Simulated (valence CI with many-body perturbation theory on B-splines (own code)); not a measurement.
# Cm24+: calculated level list

Computed by configuration interaction combined with many-body perturbation theory (CI+MBPT): four valence electrons over a frozen Dirac-Fock core [Xe] 4f14, a basis of 7 s, 7 p, 8 d, 6 f, 4 g, 1 h functions for each j, with the one-electron correlation potential Σ1 (screened to all orders), the two-electron term Σ2, the three-electron term Σ3, Breit, model QED; selected single and double excitations, second order for the rest, scaled by the run's own slope (own B-spline code, finite nucleus).

No measured spectrum was set against this ion. As an estimate, terms of the open shell hold to 2 to 4 % of their energy, and close levels can change places. Excitations out of the core, of the other parity, are not computed and may begin above about 87.6 eV (a cautious bound); beyond it only levels of the ground parity were kept, without lifetimes.

Levels 1 to 45 of 47, with energies above the lowest level, (5d3/2^4) J=0. "Leading %" is the weight of the configuration and term that name the level; weights of strongly mixed levels are sums over their largest components and can fall short. In the jj column 3d3/2^4 stands for four electrons in 3d with j = 3/2. Lifetimes count E1, E2, E3, M1 and M2 decay at the calculated energies, and are blank where another channel may lead or the interval is too uncertain; long ones can be off by a factor of two.

```tsv
No.	Configuration	Term	J	E (eV)	Leading %	g	Lifetime	Leading jj
1	5d4	3P	0	0.00	59			5d3/2^4 (98 %)
2	5d4	5D	1	11.82	59	1.499	45.3 μs	5d3/2^3 5d5/2 (98 %)
3	5d4	3F	4	14.95	28	1.073		5d3/2^3 5d5/2 (98 %)
4	5d4	5D	2	15.23	38	1.225	2.49 ms	5d3/2^3 5d5/2 (92 %)
5	5d4	3F	3	16.05	29	1.134	99.5 ms	5d3/2^3 5d5/2 (94 %)
6	5d4	5D	0	25.87	65		16.9 μs	5d3/2^2 5d5/2^2 (97 %)
7	5d4	5D	2	26.06	50	1.266	24.8 μs	5d3/2^2 5d5/2^2 (94 %)
8	5d4	3H	4	26.70	40	1.153	44.2 μs	5d3/2^2 5d5/2^2 (98 %)
9	5d4	5D	3	26.94	49	1.175	44.2 μs	5d3/2^2 5d5/2^2 (93 %)
10	5d4	3H	5	28.16	67	1.086	84.6 μs	5d3/2^2 5d5/2^2 (100 %)
11	5d4	3P	1	28.95	42	1.090	41.6 μs	5d3/2^2 5d5/2^2 (96 %)
12	5d4	1I	6	29.08	52	1.077	84.1 ms	5d3/2^2 5d5/2^2 (99 %)
13	5d4	3F	3	29.88	44	1.078	62.0 μs	5d3/2^2 5d5/2^2 (97 %)
14	5d4	3G	4	30.14	55	1.035	195 μs	5d3/2^2 5d5/2^2 (98 %)
15	5d4	3F	2	30.35	33	1.083	136 μs	5d3/2^2 5d5/2^2 (97 %)
16	5d4	3F	2	33.31	50	0.987	30.5 μs	5d3/2^2 5d5/2^2 (96 %)
17	5d4	3F	4	34.31	65	1.194	107 μs	5d3/2^2 5d5/2^2 (96 %)
18	5d4	1D	2	37.03	40	1.131	363 μs	5d3/2^2 5d5/2^2 (93 %)
19	5d4	3P	0	40.44	59		63.1 μs	5d3/2^2 5d5/2^2 (80 %)
20	5d4	5D	4	40.93	36	1.164	19.2 μs	5d3/2 5d5/2^3 (94 %)
21	5d4	3F	3	41.11	43	1.198	17.0 μs	5d3/2 5d5/2^3 (97 %)
22	5d4	3D	1	42.26	51	0.986	13.4 μs	5d3/2 5d5/2^3 (97 %)
23	5d4	3G	5	42.70	67	1.143	34.7 μs	5d3/2 5d5/2^3 (100 %)
24	5d4	3H	6	43.03	52	1.085	40.3 μs	5d3/2 5d5/2^3 (99 %)
25	5d4	3F	2	44.42	46	1.065	20.7 μs	5d3/2 5d5/2^3 (95 %)
26	5d4	3D	3	44.95	36	1.091	28.0 μs	5d3/2 5d5/2^3 (98 %)
27	5d4	1S	0	46.81	77		37.1 μs	5d3/2 5d5/2^3 (76 %)
28	5d4	3P	1	48.07	89	1.418	23.0 μs	5d3/2 5d5/2^3 (98 %)
29	5d4	3F	3	48.18	64	1.062	33.4 μs	5d3/2 5d5/2^3 (99 %)
30	5d4	1G	4	48.60	66	1.052	27.3 μs	5d3/2 5d5/2^3 (97 %)
31	5d4	1D	2	49.28	61	1.123	31.2 μs	5d3/2 5d5/2^3 (88 %)
32	5d4	3F	4	57.34	47	1.166	12.8 μs	5d5/2^4 (97 %)
33	5d4	1D	2	59.57	35	1.104	12.4 μs	5d5/2^4 (93 %)
34	5d4	3P	0	65.43	51		9.65 μs	5d5/2^4 (91 %)
35	5d3 6s	5F	1	154.05	50	0.351		5d3/2^3 6s (96 %)
36	5d3 6s	3D	2	154.83	25	1.072		5d3/2^3 6s (97 %)
37	5d3 6s	5F	3	166.39	67	1.230		5d3/2^2 5d5/2 6s (98 %)
38	5d3 6s	5F	2	166.66	59	1.089		5d3/2^2 5d5/2 6s (97 %)
39	5d3 6s	5P	1	167.97	39	1.571		5d3/2^2 5d5/2 6s (98 %)
40	5d3 6s	3F	2	168.29	46	1.199		5d3/2^2 5d5/2 6s (99 %)
41	5d3 6s	3G	4	168.68	43	1.135		5d3/2^2 5d5/2 6s (96 %)
42	5d3 6s	3G	5	169.13	43	1.150		5d3/2^2 5d5/2 6s (98 %)
43	5d3 6s	3G	3	169.61	51	0.912		5d3/2^2 5d5/2 6s (97 %)
44	5d3 6s	3P	1	169.63	37	1.360		5d3/2^2 5d5/2 6s (97 %)
45	5d3 6s	1G	4	169.93	39	0.979		5d3/2^2 5d5/2 6s (98 %)
```

The ionisation energy to 5d3 4F_3/2 of the next ion comes out as 658.9 eV (NIST: 657 ± 4 eV (theoretical)). All 47 levels together are meant to be complete up to 87.56 eV.

Run time: the calculation behind this took 4.1 min on one thread of Intel Xeon at 2.3 GHz. The host was shared with other jobs, which can slow a run.
